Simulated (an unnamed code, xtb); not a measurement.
C3H5ClN2Si: which of two isomers lies lower

Structure I: `[SiH3]n1ccnc1Cl`, a singlet. Structure II: `[SiH3]c1nc(Cl)c[nH]1`, a singlet. Both are isolated molecules in the gas phase, relaxed with r2SCAN-D4/def2-SVP.

I (Å):

```xyz
12

C     0.3162    0.1687    0.4023
C     1.3826    0.9240   -0.0236
C     1.0246   -0.4858   -1.5601
Cl    1.0781   -1.4260   -3.0018
N     0.0735   -0.7640   -0.6060
N     1.8175    0.5004   -1.2598
Si   -1.1820   -2.0368   -0.6616
H    -0.5365   -3.3724   -0.7472
H    -2.0749   -1.8073   -1.8268
H    -1.9235   -1.8831    0.6178
H    -0.2872    0.1987    1.3077
H     1.8661    1.7539    0.4914
```

II (Å):

```csv
atom,x (Å),y (Å),z (Å)
C,-0.0928,-0.9351,-0.5325
C,1.3605,-0.5185,-2.0484
C,1.5543,0.4584,-1.0856
Cl,2.2521,-0.6851,-3.5114
N,0.3605,-1.3622,-1.7097
N,0.6154,0.1715,-0.1289
Si,-1.4943,-1.7426,0.4117
H,-1.1596,-3.1563,0.7416
H,-2.7558,-1.6996,-0.3798
H,-1.6763,-0.9661,1.6777
H,2.2517,1.2889,-1.0155
H,0.4708,0.6905,0.7312
```

Runs give these differences E(II) − E(I): GFN2-xTB +23.3 kcal/mol; HF/STO-3G +11.9 kcal/mol (at GFN2-xTB geometries); r2SCAN-D4/def2-SVP//GFN2-xTB +7.6 kcal/mol.

Q: Estimate E(II) − E(I) at the level CCSD(T)/def2-SVP + ΔMP2/def2-TZVPP.

A: Calculated at CCSD(T)/def2-SVP + ΔMP2/def2-TZVPP: E(II) − E(I) = +11.3 kcal/mol, so structure I lies lower.

How the difference moves with the method:

| level | geometry | E(II) − E(I) (kcal/mol) | departure from the last row (kcal/mol) | job, with rough time for the two |
| --- | --- | --- | --- | --- |
| GFN2-xTB | GFN2-xTB | +23.3 | +12.0 | optimisation |
| HF/STO-3G | GFN2-xTB | +11.9 | +0.6 | single point, 2.7 s |
| r2SCAN-D4/def2-SVP//GFN2-xTB | GFN2-xTB | +7.6 | −3.8 | single point, 17 s |
| r2SCAN-D4/def2-SVP | r2SCAN-D4/def2-SVP | +8.9 | −2.4 | optimisation, 2.1 min |
| HF/def2-SVP | r2SCAN-D4/def2-SVP | +12.0 | +0.7 | part of the CCSD(T) run |
| MP2/def2-SVP | r2SCAN-D4/def2-SVP | +10.5 | −0.8 | part of the CCSD(T) run |
| CCSD(T)/def2-SVP | r2SCAN-D4/def2-SVP | +10.8 | −0.5 | single point |
| CCSD(T)/def2-SVP + ΔMP2/def2-TZVPP | r2SCAN-D4/def2-SVP | +11.3 |  | single point, 3.5 min |

As drawn, II has 1 C–Si, 1 N–H in place of 1 N–Si, 1 C–H.

None of the levels shown reverses the order. The largest departure from CCSD(T)/def2-SVP + ΔMP2/def2-TZVPP is that of GFN2-xTB, 12.0 kcal/mol. The last row adds to CCSD(T) the change of the MP2 difference between the two basis sets, here +0.5 kcal/mol.

With thermal terms from frequencies at re-optimised GFN2-xTB minima (ideal gas, soft modes damped towards free rotors, one conformer each, 298.15 K, 1 atm): the zero-point term adds −0.4 kcal/mol; ΔH is +11.1 and ΔG +10.5 kcal/mol.

The correlated steps freeze 15 core orbitals. Codes used: unnamed code, xtb 6.7.1; the last row on 2 threads of AMD EPYC (Zen 3) on a shared host.
